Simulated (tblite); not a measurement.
Compound: C5H5N2 (doublet state).
Numbering: `[CH2:1]=[CH:2][n:3]1[cH:4][c:5][n:6][cH:7]1` (hydrogens: H8, H9 on C1; H10 on C2; H11 on C4; H12 on C7)

Structure optimised with GFN2-xTB, isolated species. This method treats the open shell by occupation alone, without spin polarisation.

**Question.** Give the optimised bond lengths and angles.

**Answer.** 
```csv
bond,length (pm),order
C1=C2,132.4,double
C2–N3,138.7,single
N3–C4,138.9,aromatic
C4–C5,135.4,aromatic
C5–N6,133.3,aromatic
N6–C7,130.4,aromatic
N3–C7,136.6,aromatic
C1–H8,107.4,single
C1–H9,107.5,single
C2–H10,108.3,single
C4–H11,106.7,single
C7–H12,107.2,single
```

Orders are formal, as drawn. A selection of angles:
```csv
angle,degrees
C2–C1–H8,120.6
C2–C1–H9,122.7
H8–C1–H9,116.7
C1–C2–N3,125.8
C1–C2–H10,121.5
N3–C2–H10,112.7
C2–N3–C4,128.9
C2–N3–C7,125.3
C4–N3–C7,105.8
N3–C4–C5,104.6
N3–C4–H11,123.3
C5–C4–H11,132.1
C4–C5–N6,112.2
C5–N6–C7,105.7
N6–C7–H12,125.0
N3–C7–N6,111.7
N3–C7–H12,123.3
```

Dihedral angles: C1–C2–N3–C4 0° (synperiplanar).

C2 (carbon bonded to C, N and H) is planar (angles 125.8°, 121.5° and 112.7°, sum 360.0°, 0.00 Å off the plane of its three neighbours). C1 (carbon bonded to C and 2 H) is planar (angles 122.7°, 120.6° and 116.7°, sum 360.0°, 0.00 Å off the plane of its three neighbours). Of the pairs four or more bonds apart, H9···H11 is among the closest relative to their van der Waals radii: 2.31 Å, 96 % of the sum of Bondi's values. The C–N distances run from 1.304 Å (N6–C7, aromatic) to 1.389 Å (N3–C4, aromatic), a spread of 0.085 Å. The 2 C–C bonds span 1.324 Å (C1=C2, drawn double) to 1.354 Å (C4–C5, aromatic), a spread of 0.030 Å. The 7 heavy atoms lie in one plane (0.000 Å rms). C4 (carbon bonded to C, N and H) is planar (angles 132.1°, 123.3° and 104.6°, sum 360.0°, 0.00 Å off the plane of its three neighbours).

Point group: Cs (tolerance 0.08 Å). Its GFN2-xTB frequencies are all real (lowest 80 cm⁻¹).

One conformer stands for the species.

The numbers are calculated, not measured.

Wall times with 12 atoms in the input: GFN2-xTB geometry optimisation, 0.1 s; GFN2-xTB harmonic vibrations run, 0.2 s. They ran on one thread of Arm Neoverse V2. Each time covers all that its run computed. The hosts were shared, so the times are rough.
